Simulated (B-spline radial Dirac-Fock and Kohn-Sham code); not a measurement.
Model: Dirac-Fock energy differences between relaxed states, corrected for Breit and QED terms. Program: a B-spline atomic structure program. Free neutral atoms.

Q: Order these X-ray lines by photon energy, lowest first.
A. V Kα2
B. Bk Mα1
C. At Mα2
D. Ru Lβ7
E. Sm Lℓ
F. No Mγ

A: C (2576.5 eV), D (2841.7 eV), B (3631.7 eV), F (4637.2 eV), A (4943.8 eV), E (4987.6 eV).

Values without a named source are computed, but for edge energies of neutral atoms, which are taken from tables.
